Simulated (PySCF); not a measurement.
SMILES C#CCN (B3LYP/def2-SVP optimised geometry):

```
9

C      1.585    -0.609     0.034
C      0.375    -0.603     0.000
C     -1.092    -0.603     0.000
N     -1.640     0.753     0.000
H      2.659    -0.612     0.051
H     -1.428    -1.241     0.848
H     -1.440    -1.116    -0.915
H     -1.361     1.241     0.852
H     -2.659     0.710     0.009
```

Method: PySCF with B3LYP/def2-TZVP.

Question: What are the frontier orbital energies and the dipole moment?

Answer: HOMO-2 -7.68 eV, HOMO-1 -7.64 eV, HOMO -6.92 eV, LUMO 0.20 eV, LUMO+1 0.91 eV; dipole moment 1.67 D.

On the same geometry PBE/def2-TZVP in PySCF gives HOMO-2 -6.70 eV, HOMO-1 -6.59 eV, HOMO -5.67 eV, LUMO -0.42 eV, LUMO+1 0.15 eV; dipole moment 1.65 D.

Meta-Löwdin charges at B3LYP/def2-TZVP: C1 -0.22, C2 -0.03, C3 -0.09, N4 -0.50, H5 0.17, H6 0.11, H7 0.13, H8 0.22, H9 0.22.
